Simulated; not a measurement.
Cartesian coordinates in Å:
```
C -0.541 0.374 1.448
N -0.042 0.014 0.143
Si -0.385 0.399 -1.530
Si 1.114 -0.966 -0.634
F 2.660 -0.607 -0.432
H -0.206 1.373 1.744
H -0.194 -0.334 2.205
H -1.635 0.369 1.461
H -0.086 1.788 -1.974
H -1.737 0.019 -2.026
H 1.052 -2.429 -0.405
```

Total charge 0; spin multiplicity 1.

(1) List the PBE/def2-TZVPP orbital energies in eV. (Best estimate.)

## Answers

(1) The program gave: Occupied: -1780.51, -1779.84, -659.75, -380.53, -269.80, -138.11, -137.55, -94.88, -94.86, -94.81, -94.32, -94.27, -94.25, -29.42, -21.91, -17.28, -13.18, -12.84, -11.49, -10.95, -10.70, -10.45, -10.25, -9.35, -8.64, -7.64, -6.28, -6.17. Lowest empty: -1.35, -0.56, -0.29, 0.53, 0.80, 1.18, 1.45, 2.27.
